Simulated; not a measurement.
Relaxation path of [C2H5Si]+ (multiplicity 3). Method: PBE0/def2-TZVP, unrestricted.

```xyz
8

C      2.0309    -0.1726     0.1879
Si     0.2850     0.0064     0.0022
C     -1.5441     0.1138    -0.1278
H      2.4628    -0.8406     0.8498
H      2.6654     0.4734    -0.3392
H     -1.8567     1.1613    -0.3112
H     -1.9615    -0.4902    -0.9953
H     -2.0818    -0.2515     0.7335
```
Charge +1, spin multiplicity 3.

Energy above the end point at the optimiser's evaluations (trial steps that it rejected included):

```
evaluation  kcal/mol
----------  --------
1              33.29
4               6.65
7               0.43
10              0.07
13              0.04
16              0.03
18              0.02
21              0.01
24              0.00
27              0.00
30              0.00
33              0.00
```

Distances along the way (Å):

```tsv
evaluation	C1–H4	C1–Si2	C1–H5
1	1.03	1.76	1.05
7	1.10	1.82	1.09
13	1.09	1.81	1.09
20	1.09	1.81	1.09
26	1.09	1.81	1.09
33	1.09	1.81	1.09
```

Outcome: the intended bonds are there; minimum (Cs). At this level the state lies 7.57 kcal/mol above the end found at multiplicity 1. <S²> = 2.00.
